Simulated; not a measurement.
Consider the redistribution: `C[C](=O)[GaH2]` + `[F][GeH2][O][SiH3]` → `[F][GeH2][GaH2]` + `CC(=O)O[SiH3]`.

Computed with an electronic-structure code on PBE0-D4/def2-TZVP structures; ΔE is electronic, products minus reactants. CBS: MP2 limit from def2 TZ/QZ plus the TZ coupled-cluster correction, frozen cores. For Ga, Ge outer-core shells are correlated without core-valence functions, which leaves a few kJ/mol of doubt a bond. Scalar relativity is left out up to krypton. Each species was taken in one conformer, which may not be the lowest.

| species | MP2/def2-TZVPP energy (Eh) |
| --- | --- |
| `C[C](=O)[GaH2]` | -2077.57633 |
| `[F][GeH2][O][SiH3]` | -2542.58148 |
| `[F][GeH2][GaH2]` | -4101.19020 |
| `CC(=O)O[SiH3]` | -518.97263 |

(1) Work out ΔE.

(2) What do rigid-rotor, harmonic-oscillator terms from PBE0-D4/def2-TZVP frequencies (298.15 K, 1 bar) make of the CCSD(T)/CBS value? (Estimate.)

Largest T1 diagnostic among the species: 0.017.

## Answers

(1) ΔE = (-4101.19020) + (-518.97263) − (-2077.57633) − (-2542.58148) = -0.00502 Eh = -0.14 eV. CCSD(T)/CBS gives -0.18 eV.

(2) The calculation gave: ΔZPE = +0.05 eV, ΔH = -0.14 eV, ΔS = -21 J/(mol·K), ΔG = -0.08 eV. Modes under 50 cm⁻¹ make the entropy rough.

Leaving LDA and LC-ωPBE aside and taking each functional with its dispersion term where it has one, the values, not all of them listed here, spread over 0.19 eV, from PBE0-D4 to B2PLYP. LDA lies −0.11 eV from PBE without D4. At CCSD(T), def2-SVP lies −0.13 eV from the extrapolated value and def2-TZVPP −0.01 eV.

Wall-clock times of runs on species here (7 to 11 atoms): PBE0-D4/def2-TZVPP single point (4 runs), 2.6 to 3.8 s each on 2 to 4 threads; CCSD(T)/def2-TZVPP single point (4 runs), 3.3 s to 2.5 min each on 2 to 4 threads, plus one NVIDIA H100 GPU for one of the runs. They ran on AMD EPYC 7R13 or Arm Neoverse V2 (where recorded). Some hosts and some GPUs were shared, and the program was a development build.
